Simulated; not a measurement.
An input meant for GaMe2Br (C2H6BrGa) (charge 0, singlet; atoms displaced at random, 0.15 Å in each coordinate).

```yaml
crystal:
  periodic: [true, true, true]
  atoms:
    - {symbol: Ga, position_ang: [-0.385963, -0.270679, -0.015151]}
    - {symbol: C, position_ang: [1.852165, -0.628203, 0.036291]}
    - {symbol: H, position_ang: [1.821034, -0.413748, 0.836656]}
    - {symbol: H, position_ang: [1.888279, 0.006314, -0.854358]}
    - {symbol: H, position_ang: [1.893886, -1.794436, 0.108045]}
    - {symbol: C, position_ang: [-1.375243, 1.045441, 0.005864]}
    - {symbol: H, position_ang: [-1.178758, 1.656820, -0.828312]}
    - {symbol: H, position_ang: [-1.006870, 1.601066, 0.660016]}
    - {symbol: H, position_ang: [-2.439241, 0.947552, 0.150318]}
    - {symbol: Br, position_ang: [-1.353105, -2.463680, 0.023649]}
basis:
  gaussian: {orbitals: def2-mTZVP}
hamiltonian: {xc: {name: revPBE}, dispersion: d3bjatm}
output: {forces: true}
```

```sh
$ dft run in.yaml --threads 4 --pin off --events-out ev --progress --plain --max-ram 3916MiB
```

It prints (some lines left out):

```
Error: YAML parse error: error: line 2 column 3: crystal: missing field `lattice` (a structure is typed as `lattice` and `atoms`, a molecule's as `atoms` in Å alone, or read from a run's directory, `checkpoint`)
 --> <input>:2:3
  |
1 | crystal:
2 |   periodic: [true, true, true]
  |   ^ crystal: missing field `lattice` (a structure is typed as `lattice` and `atoms`, a molecule's as `atoms` in Å alone, or read from a run's directory, `checkpoint`)
3 |   atoms:
4 |     - {symbol: Ga, position_ang: [-0.385963, -0.270679, -0.015151]}
  |
```

(1) Something in this input is off. What?

Results:

(1) The species is marked periodic without a cell. The program refused the input.

The calculation behind this (10 atoms in its input) lasted 0.05 s of wall time on 4 threads of Arm Neoverse V2. The host was shared, so the time is rough. The program was a development build.
